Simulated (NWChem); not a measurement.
```tsv
	SMILES	formula	geometry optimised at
A	[O]=[Ba]	BaO	PBE0-D3(BJ)/def2-TZVP
B	[Cl][Be][Cl]	BeCl2	PBE-D3(BJ)/def2-SVP
C	[ZrH4]	ZrH4	PBE0/def2-SVP
D	C[S](->[Au][Cl])C	C2H6AuClS	PBE0/def2-SVP
```

**Question.** Rank by static isotropic polarisability, lowest first, as NWChem gives it at PBE/def2-SVPD; def2 core potentials past Kr.

**Answer.** B (43.3 bohr³), A (49.6 bohr³), C (55.6 bohr³), D (100.8 bohr³)
